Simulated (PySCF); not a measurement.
## How methods differ on the ionisation energy of Am⁹¹⁺

Am⁹¹⁺ [He] 2s2 → Am⁹²⁺ [He] 2s1 [2s1/2^1, M_J = 1/2], as a difference of total energies. Computed with PySCF 2.14 in an even-tempered Gaussian basis (16 s from 96 bohr⁻², ratio 2.4; 14 p from 120 bohr⁻², ratio 2.4; 5 d from 390 bohr⁻², ratio 2.6; 4 f from 580 bohr⁻², ratio 2.6), with the two-component X2C-1e Hamiltonian. Correlated levels: nothing frozen; the 26 highest virtual spinors dropped. "Screened" scales the spin-orbit matrix elements by Boettger's factors to mimic the two-electron term; Breit and QED terms are absent.

| method | ionisation energy (eV) |
| --- | --- |
| GMP2 (spin-free) | 35134.7 |
| GHF (screened spin-orbit) | 35131.1 |
| GMP2 (screened spin-orbit) | 35138.0 |

Q: How much does correlation contribute at GMP2 (screened spin-orbit)?

A: 35138.0 − (35131.1) = 6.9 eV, measured against GHF (screened spin-orbit).

For this ion Breit and QED terms and the two-electron picture change, all absent here, outweigh the correlation shift from GHF to GMP2.

For comparison: 35100 ± 300 eV (theoretical estimate listed by NIST; NIST Atomic Spectra Database, ionization energies).
